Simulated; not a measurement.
Results of a calculation; reference values are marked as such.
The dubnium ion Db4+, 101 electrons, occupied as [Hg] 5f14 6p5 6d1 7p1 (not the ground configuration). Level of theory: scalar-relativistic Kohn-Sham, exchange-only PBE, spin-polarised, spherical densities, point nucleus; open shells are filled with parallel spins first (spin-orbit coupling, left out, can overturn this in heavy ions) (a radial shooting solver on a logarithmic mesh with Libxc functionals).

Radial electron density D(r) = 4 pi r^2 rho(r):

r (bohr),D(r) (e/bohr),spin D(r)
0.001427,68.05,-0.000174
0.001965,91.13,-0.000139
0.002684,116.1,0.0000571
0.003667,139.8,0.000653
0.00505,156.6,0.00222
0.006899,159.5,0.00570
0.009426,148.9,0.0127
0.01288,136.9,0.0246
0.01773,146.4,0.0403
0.02423,184.4,0.0497
0.0331,214.9,0.0395
0.04521,196.0,0.0213
0.06227,170.3,0.0524
0.08507,201.7,0.107
0.1162,198.9,0.0234
0.1588,143.1,0.00199
0.2186,158.8,0.196
0.2987,129.2,0.0183
0.4081,65.32,0.248
0.562,61.64,0.265
0.7677,44.70,-0.0203
1.049,23.80,1.20
1.433,10.61,1.66
1.973,2.936,1.05
2.696,0.9027,0.736
3.683,0.3510,0.347
5.031,0.05294,0.0529
6.929,0.001430,0.00143

D(r) has 5 maxima, at r = 0.00627, 0.0344, 0.0990, 0.237, 0.544 bohr, and minima at 0.0137, 0.0613, 0.171, 0.468 bohr, inside which lie 1.79, 10.63, 30.27, 63.18 electrons.

The run behind this took 0.4 s of wall time on one thread of Arm Neoverse V2. The host was shared, so the time is rough.
